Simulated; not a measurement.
Values are calculated unless marked as measured or tabulated.
Ionisation ladder of uranium, from U25+ to U35+. Each ion is in the ground configuration listed by NIST, and IE = E(next ion) - E(this ion). Code: a radial shooting solver on a logarithmic mesh with Libxc functionals. Model: Dirac Kohn-Sham, PBE, spin-unpolarised, spherical densities, finite nucleus; open shells are shared between the two j in proportion to 2j + 1; Fermi nuclear charge, rms radius 5.8571 fm.

[
 {"species": "U25+", "configuration": "[Kr] 4d10 4f14 5s2 5p5", "E (hartree)": "-27820.3305", "IE, Delta-SCF (eV)": "774.74", "-e(HOMO) (eV)": "735.66", "HOMO": "5p3/2", "IE, NIST (eV)": "770", "kind": "theory", "error (eV)": "+4.7"},
 {"species": "U26+", "configuration": "[Kr] 4d10 4f14 5s2 5p4", "E (hartree)": "-27791.8592", "IE, Delta-SCF (eV)": "808.11", "-e(HOMO) (eV)": "768.45", "HOMO": "5p3/2", "IE, NIST (eV)": "800", "kind": "theory", "error (eV)": "+8.1"},
 {"species": "U27+", "configuration": "[Kr] 4d10 4f14 5s2 5p3", "E (hartree)": "-27762.1615", "IE, Delta-SCF (eV)": "841.74", "-e(HOMO) (eV)": "801.50", "HOMO": "5p3/2", "IE, NIST (eV)": "840", "kind": "theory", "error (eV)": "+1.7"},
 {"species": "U28+", "configuration": "[Kr] 4d10 4f14 5s2 5p2", "E (hartree)": "-27731.2282", "IE, Delta-SCF (eV)": "875.61", "-e(HOMO) (eV)": "834.80", "HOMO": "5p3/2", "IE, NIST (eV)": "930", "kind": "theory", "error (eV)": "-54.4"},
 {"species": "U29+", "configuration": "[Kr] 4d10 4f14 5s2 5p1", "E (hartree)": "-27699.0501", "IE, Delta-SCF (eV)": "909.75", "-e(HOMO) (eV)": "868.34", "HOMO": "5p3/2", "IE, NIST (eV)": "970", "kind": "theory", "error (eV)": "-60.3"},
 {"species": "U30+", "configuration": "[Kr] 4d10 4f14 5s2", "E (hartree)": "-27665.6175", "IE, Delta-SCF (eV)": "1061.8", "-e(HOMO) (eV)": "1043.2", "HOMO": "5s1/2", "IE, NIST (eV)": "1070", "kind": "theory", "error (eV)": "-8.2"},
 {"species": "U31+", "configuration": "[Kr] 4d10 4f14 5s1", "E (hartree)": "-27626.5984", "IE, Delta-SCF (eV)": "1099.1", "-e(HOMO) (eV)": "1080.4", "HOMO": "5s1/2", "IE, NIST (eV)": "1110", "kind": "theory", "error (eV)": "-10.9"},
 {"species": "U32+", "configuration": "[Kr] 4d10 4f14", "E (hartree)": "-27586.2071", "IE, Delta-SCF (eV)": "1295.4", "-e(HOMO) (eV)": "1258.7", "HOMO": "4f7/2", "IE, NIST (eV)": "1210", "kind": "theory", "error (eV)": "+85.4"},
 {"species": "U33+", "configuration": "[Kr] 4d10 4f13", "E (hartree)": "-27538.6006", "IE, Delta-SCF (eV)": "1359.3", "-e(HOMO) (eV)": "1321.9", "HOMO": "4f7/2", "IE, NIST (eV)": "1290", "kind": "theory", "error (eV)": "+69.3"},
 {"species": "U34+", "configuration": "[Kr] 4d10 4f12", "E (hartree)": "-27488.6481", "IE, Delta-SCF (eV)": "1424.2", "-e(HOMO) (eV)": "1386.1", "HOMO": "4f7/2", "IE, NIST (eV)": "1370", "kind": "theory", "error (eV)": "+54.2"},
 {"species": "U35+", "configuration": "[Kr] 4d10 4f11", "E (hartree)": "-27436.3091", "IE, Delta-SCF (eV)": "1490.2", "-e(HOMO) (eV)": "1451.5", "HOMO": "4f7/2", "IE, NIST (eV)": "1440", "kind": "theory", "error (eV)": "+50.2"}
]

Reference values: NIST Atomic Spectra Database (exp. = measured, semi-emp. = semi-empirical, theory = theoretical value adopted there). The ionisation energy per charge of the ion left behind rises most, in proportion, at U32+ ([Kr] 4d10 4f14), from 34.347 to 39.256 eV. Spin polarisation and multiplet splitting are left out, so open shells lie too high by an amount that depends on their filling. Sharing an open shell by 2j + 1 raises it above the true ground level by a part of the spin-orbit splitting, which enters the differences from NIST.

Beside tabulated values, note that spin-unpolarised runs miss the spin-polarisation part of the exchange energy of open shells.

Cost: 12 timed runs behind this took 0.12 to 3.5 s of wall time each (median 0.13 s), on one thread (processor not recorded).
